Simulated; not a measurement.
Mulliken charges of CHCl2GeN, SMILES `N#[C][GeH]([Cl])[Cl]` from PBE/def2-TZVPP (PBE0-D4/def2-TZVP geometry).

```json
{"atom": "N1", "x (Å)": "1.875", "y (Å)": "-1.429", "z (Å)": "0.964", "charge (e)": "0.042"}
{"atom": "C2", "x (Å)": "1.021", "y (Å)": "-0.774", "z (Å)": "0.556", "charge (e)": "-0.188"}
{"atom": "Ge3", "x (Å)": "-0.408", "y (Å)": "0.330", "z (Å)": "-0.082", "charge (e)": "0.520"}
{"atom": "Cl4", "x (Å)": "-1.806", "y (Å)": "-0.951", "z (Å)": "-1.035", "charge (e)": "-0.216"}
{"atom": "Cl5", "x (Å)": "0.424", "y (Å)": "1.663", "z (Å)": "-1.507", "charge (e)": "-0.216"}
{"atom": "H6", "x (Å)": "-1.064", "y (Å)": "1.096", "z (Å)": "1.059", "charge (e)": "0.058"}
```

Q: By hand: the dipole of these point charges (1 e Å = 4.8032 D).

A: Σ q r = (-0.089, 0.167, 0.504) e Å, of length 0.538 e Å = 2.58 D.

Q: How does the dipole of the full density compare? (An estimate is asked.)

A: Computed: (-0.439, 0.383, 0.046) e Å, 2.81 D; the point charges give 0.92 times that, at 66° from its direction.

Point charges leave out the atoms' own dipoles, such as those of lone pairs, and Mulliken's split depends on the basis, so the two needn't agree.

Wall-clock times of runs on this molecule (6 atoms): PBE0-D4/def2-TZVPP single point, 1.1 s; PBE0-D4/def2-TZVP relaxation, 7.5 s; PBE0-D4/def2-TZVP vibrational analysis, 34 s. They ran on 4 threads of AMD EPYC 9R45. The hosts were shared with other jobs. The program was a development build.
